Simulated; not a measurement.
PBE against PBE0 for PdS. Each level is taken at its own relaxed geometries (where no basis is named, def2-TZVP with def2 ECPs; DFT functionals carry a dispersion term only where D3 is named).

The structure compared is the lowest at PBE0 among those that both levels reach and that pass the checks made (modes over 15 cm⁻¹, clear bonding, no singlet with degenerate open orbitals and, where defined, T1 under 0.022 for singlets or 0.03 for open shells and <S²> within 0.1 of the pure value). Its geometry at PBE0:

```xyz
2

Pd     0.0047     0.0063    -1.0475
S     -0.0047    -0.0063     1.0475
```
Charge 0, spin multiplicity 3.

```json
[
 {"quantity": "quintet above triplet (kcal/mol)", "PBE": "…", "r2SCAN": "48.7", "r2SCANh": "49.2", "B3LYP (VWN5)": "51.2", "PBE0": "51.2", "CAM-B3LYP": "51.7"},
 {"quantity": "mean S–Pd bond of the triplet (Å)", "PBE": "…", "r2SCAN": "2.087", "r2SCANh": "2.084", "B3LYP (VWN5)": "2.119", "PBE0": "2.095", "CAM-B3LYP": "2.102"},
 {"quantity": "highest mode of the triplet (cm⁻¹)", "PBE": "…", "r2SCAN": "455", "r2SCANh": "458", "B3LYP (VWN5)": "427", "PBE0": "448", "CAM-B3LYP": "446"}
]
```

Problem. Estimate the withheld PBE values from the levels shown.

Solution. 
- quintet above triplet (kcal/mol), PBE: 50.2
- mean S–Pd bond of the triplet (Å), PBE: 2.105
- highest mode of the triplet (cm⁻¹), PBE: 438

PBE − PBE0: quintet above triplet (kcal/mol) -1.0; mean S–Pd bond of the triplet (Å) +0.010; highest mode of the triplet (cm⁻¹) -10.

Energy differences are electronic, without zero-point terms. Open shells are unrestricted. Multiplicity 1 is left out (<S²> = 1.012 at PBE0). The multiplicity alone is fixed; the levels may sit in different spatial states. CCSD(T) was run as well, but none of its ends passes the checks.

PBE0 is itself an approximate functional, so these are differences between two approximations. Differences are taken before rounding.
Like structures have the same bonds, angles within 12° and torsions within 30°; open shells and d-metal species must also agree within 0.045 Å and 12 % in the top mode, and such a diatomic may not be both longer by over 0.015 Å and stiffer by over 3 % at one level, to screen out the grossest mismatches of electronic state.
Spin–orbit coupling is left out, which matters for heavy atoms.
Bonds are judged by distance (1.2 times the sum of covalent radii, 1.32 for bridging hydrogen, 1.5 where pieces are held stiffly; atoms across a flat four-ring of two O, N, S or halogen bridges, and doubly bridged s-block atoms, are not joined).
